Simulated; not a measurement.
Compare A (`CB(C)C=O`) with its isomer B (`BC1(O)CC1`).

Computed with an electronic-structure code on PBE0-D4/def2-TZVP structures; ΔE is electronic, products minus reactants. CBS: MP2 limit from def2 TZ/QZ plus the TZ coupled-cluster correction, frozen cores. DFT in def2-TZVPP. B3LYP here is the variant with VWN-RPA as its local correlation; programs differ in this. One conformer a species, not always the lowest.

Question: Which is lower in electronic energy at CCSD(T)/CBS, and by how much? (Best estimate.)

Answer: the program gave: A, by 117.6 kJ/mol.

Question: Give E(B) − E(A) in kJ/mol with MP2/def2-TZVPP, B2PLYP, B3LYP-D4, CCSD/def2-TZVPP, B3LYP, ωB97M-V, PBE0-D4. (Estimate.)

Answer: the program gave: MP2/def2-TZVPP 104.5, B2PLYP 131.0, B3LYP-D4 136.6, CCSD/def2-TZVPP 125.5, B3LYP 139.7, ωB97M-V 115.0, PBE0-D4 105.9. None reverses the order clearly.

Largest T1 diagnostic: 0.014.

From PBE to PBE0 (25 % exact exchange), in def2-TZVPP and without D4, E(B) − E(A) moves by −4.6 kJ/mol. In def2-TZVPP, CCSD(T) changes the Hartree–Fock value by −45.4 kJ/mol (the triples alone add −6.6 kJ/mol) and MP2 changes it by −59.8 kJ/mol.

Wall times of runs on species here (12 atoms): PBE0-D4/def2-TZVPP single point (2 runs), 2.5 to 8 s each; PBE0-D4/def2-TZVP vibrational analysis, 4.7 min. They ran on 4 threads of Arm Neoverse V1 or Intel Xeon at 2.5 GHz. The hosts were shared, and the program was a development build.
